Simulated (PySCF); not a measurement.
Isomers of C7H12O, mass 112.089 u with the commonest isotopes. Computed with PBE0/pcSseg-1 in PySCF (dipole) on a GFN2-xTB geometry, gas phase. One conformer each, none proved a minimum here; rigid rotors.

Problem. Order these by rotational constant B, largest first.
A. `[CH3:1][O:2][C:3]1=[CH:4][CH2:5][CH2:6][CH2:7][CH2:8]1` with C1–O2–C3–C4 -2°, C3–C4–C5–C6 -16°, C4–C5–C6–C7 47°, C5–C6–C7–C8 -65°, C6–C7–C8–C3 48° (1-methoxycyclohexene)
B. `[CH2:1]=[CH:2][C:3]([CH3:4])([CH:5]=[CH2:6])[O:7][CH3:8]` with C1–C2–C3–C4 80°, C2–C3–C5–C6 106°, C2–C3–O7–C8 180°
C. `[CH2:1]=[CH:2][CH2:3]/[CH:4]=[CH:5]\[O:6][CH2:7][CH3:8]` with C1–C2–C3–C4 116°, C2–C3–C4–C5 111°, C4–C5–O6–C7 -176°, C5–O6–C7–C8 -173°
D. `[CH2:1]=[C:2]([CH3:3])[CH2:4][C:5](=[CH2:6])[O:7][CH3:8]` with C1–C2–C4–C5 -106°, C2–C4–C5–C6 87°, C4–C5–O7–C8 177°

Solution. B (1782 MHz), A (1440 MHz), D (1328 MHz), C (758.8 MHz).

Problem. Order these by rotational constant C, smallest first.
A. `[CH2:1]=[CH:2][C:3]([CH3:4])([CH:5]=[CH2:6])[O:7][CH3:8]` with C1–C2–C3–C4 80°, C2–C3–C5–C6 106°, C2–C3–O7–C8 180°
B. `[CH3:1][O:2][C@:3]1([CH3:4])[CH:5]=[C:6]([CH3:7])[CH2:8]1` with C1–O2–C3–C4 70°
C. `[CH3:1][O:2][C:3]1=[CH:4][CH2:5][CH2:6][CH2:7][CH2:8]1` with C1–O2–C3–C4 -2°, C3–C4–C5–C6 -16°, C4–C5–C6–C7 47°, C5–C6–C7–C8 -65°, C6–C7–C8–C3 48°
D. `[CH2:1]=[CH:2][CH2:3]/[CH:4]=[CH:5]\[O:6][CH2:7][CH3:8]` with C1–C2–C3–C4 116°, C2–C3–C4–C5 111°, C4–C5–O6–C7 -176°, C5–O6–C7–C8 -173°
E. `[CH2:1]=[C:2]([CH3:3])[CH2:4][C:5](=[CH2:6])[O:7][CH3:8]` with C1–C2–C4–C5 -106°, C2–C4–C5–C6 87°, C4–C5–O7–C8 177°

Solution. D (705.6 MHz), E (1099 MHz), C (1131 MHz), B (1233 MHz), A (1399 MHz).

Problem. Order these by rotational constant A, largest first.
A. `[CH3:1][O:2][C:3]1=[CH:4][CH2:5][CH2:6][CH2:7][CH2:8]1` with C1–O2–C3–C4 -2°, C3–C4–C5–C6 -16°, C4–C5–C6–C7 47°, C5–C6–C7–C8 -65°, C6–C7–C8–C3 48° (1-methoxycyclohexene)
B. `[CH2:1]=[C:2]([CH3:3])[CH2:4][C:5](=[CH2:6])[O:7][CH3:8]` with C1–C2–C4–C5 -106°, C2–C4–C5–C6 87°, C4–C5–O7–C8 177°
C. `[CH2:1]=[CH:2][C:3]([CH3:4])([CH:5]=[CH2:6])[O:7][CH3:8]` with C1–C2–C3–C4 80°, C2–C3–C5–C6 106°, C2–C3–O7–C8 180°
D. `[CH2:1]=[CH:2][CH2:3]/[CH:4]=[CH:5]\[O:6][CH2:7][CH3:8]` with C1–C2–C3–C4 116°, C2–C3–C4–C5 111°, C4–C5–O6–C7 -176°, C5–O6–C7–C8 -173°
E. `[CH2:1]=[CH:2][C:3](=[CH2:4])[O:5][CH:6]([CH3:7])[CH3:8]` with C1–C2–C3–C4 178°, C2–C3–O5–C6 180°, C3–O5–C6–C7 159°
F. `[CH3:1][O:2][C@:3]1([CH3:4])[CH:5]=[C:6]([CH3:7])[CH2:8]1` with C1–O2–C3–C4 70°

Solution. D (5570 MHz), A (4206 MHz), F (3914 MHz), B (3496 MHz), E (3253 MHz), C (2554 MHz).

```csv
SMILES,point group,Ia (u·Å²),Ib (u·Å²),Ic (u·Å²),κ,μa (D),μb (D),μc (D)
C=C(C)CC(=C)OC,C1,144.55,380.68,459.97,-0.81,1.08,0.32,0.38
C=CC(C)(C=C)OC,C1,197.87,283.60,361.27,-0.34,0.22,1.05,0.68
COC1=CCCCC1,C1,120.16,350.87,446.72,-0.80,0.15,0.73,0.02
C=CC/C=C\OCC,C1,90.73,666.05,716.29,-0.98,1.85,0.61,0.51
CO[C@]1(C)C=C(C)C1,C1,129.12,374.25,409.86,-0.91,0.55,0.12,1.09
C=CC(=C)OC(C)C,C1,155.37,375.50,464.32,-0.76,1.04,0.37,0.07
```

Cost: 6 timed runs behind this (PBE0/pcSseg-1 NMR shielding; inputs of 20 atoms) took 25 s to 1.7 min of wall time each (median 40 s), on one thread of Intel Xeon at 2.5 GHz (where recorded). Some hosts were shared, so the times are rough.
